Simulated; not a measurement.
Ideal-gas functions of `Cl[SiH]1C=C1` at 400 K and 1 bar, from a frequency run at PBE0-D4/def2-TZVP.

Molar mass 90.58 g/mol, point group Cs (symmetry number 1), electronic degeneracy 1, moments of inertia 33.41, 187.698, 191.202 u Å². Harmonic wavenumbers (cm⁻¹, unscaled): 227, 241, 520, 614, 678, 746, 825, 850, 939, 1000, 1156, 1527, 2279, 3195, 3216.

Use S(trans) = R[1.5 ln M + 2.5 ln T − 1.1517]; rotational temperatures θ = 24.2544 K / I; S(rot) = R[ln(√π/σ · √(T³/θAθBθC)) + 1.5]; for each mode x = 1.438777 ν̃/T, S = R[x/(eˣ − 1) − ln(1 − e⁻ˣ)] and H = RT x/(eˣ − 1); 1 cm⁻¹ = 0.0119627 kJ/mol; R = 8.31446 J/(mol·K).

Task: By hand: the entropy, in J/(mol·K).

Result: Translation 171.2. Rotation: θ = 0.726, 0.1292, 0.1269 K, giving 110.4. Vibration, mode by mode: 10.23, 9.76, 4.22, 3.23, 2.70, 2.22, 1.78, 1.65, 1.28, 1.07, 0.68, 0.22, 0.02, 0.00, 0.00, in all 39.1. Electronic 0.0. Sum 320.7 J/(mol·K).

Task: By hand: H − E and G − E in kJ/mol, counted from the electronic energy.

Result: Zero-point energy ½ × 18013 × 0.0119627 = 107.7; thermal vibration 9.8; translation, rotation and pV give 4 RT = 13.3. H − E = 130.8 kJ/mol, and G − E = 130.8 − 400 × 320.7/1000 = 2.5 kJ/mol.

Vibration gives 12 % of the entropy.

Wall-clock times of runs on this molecule (7 atoms): PBE0-D4/def2-TZVP relaxation, 24 s; PBE0-D4/def2-TZVP vibrational analysis, 92 s. They ran on 2 threads of Arm Neoverse V1. The hosts were shared with other jobs. The program was a development build.
